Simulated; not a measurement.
The numbers below are computed, except where a source is named.
All-electron atom: Rb4+ in [Ar] 3d10 4s2 4p3.

Level of theory: Dirac Kohn-Sham, PBEsol, spin-unpolarised, spherical densities, point nucleus; open shells fill j = l - 1/2 first (a radial shooting solver on a logarithmic mesh with Libxc functionals).

Energy parts (hartree):
total: -2975.03230
kinetic: 3059.82558
electron-nucleus: -7123.44738
Hartree: 1185.93934
exchange-correlation: -97.34984

Orbitals (lengths in bohr, moments of r in powers of bohr; r(max) is where P^2 peaks):
orbital  occ.  eigenvalue (hartree)   r(max)   <1/r>       <r^4>      <r>  small-component weight
1s1/2       2             -553.8510  0.02630   37.86  0.00001236  0.04031                1.80e-02
2s1/2       2             -75.65799   0.1497   8.499    0.002402   0.1776                3.61e-03
2p1/2       2             -68.82096   0.1173   8.471    0.001634   0.1523                3.61e-03
2p3/2       4             -66.58895   0.1207   8.159    0.001783   0.1564                3.51e-03
3s1/2       2             -12.84657   0.4511   2.824      0.1409   0.5103                8.98e-04
3p1/2       2             -10.39620   0.4405   2.714      0.1559   0.5111                8.47e-04
3p3/2       4             -10.05976   0.4494   2.639      0.1686   0.5215                8.22e-04
3d3/2       4              -5.76658   0.3907   2.409      0.2257   0.5206                7.06e-04
3d5/2       6              -5.70921   0.3934   2.390      0.2318   0.5243                6.99e-04
4s1/2       2              -2.88057    1.223  0.9886       6.494    1.361                1.82e-04
4p1/2       2              -2.25091    1.329  0.8858       9.937    1.500                1.52e-04
4p3/2       1              -2.20735    1.352  0.8690       10.56    1.524                1.48e-04

The highest occupied level is 4p3/2 at -60.065 eV. Summed over all electrons, <r^2> = 18.00 bohr^2, which gives a Langevin (diamagnetic) susceptibility term of -14.3 x 10^-6 cm^3/mol. For comparison, the ionisation energy in NIST's Atomic Spectra Database is 68.4 eV (theoretical). In exact Kohn-Sham theory the highest level is minus the ionisation energy, but local and semilocal functionals leave it too shallow, through self-interaction and a potential that decays too fast; potentials with the right tail come closer. The density falls to 0.001 e/bohr^3 at r = 3.02 bohr.

Beside tabulated values, note that spin-unpolarised runs miss the spin-polarisation part of the exchange energy of open shells.

The run behind this needed 0.15 s of wall time on one thread (processor not recorded).
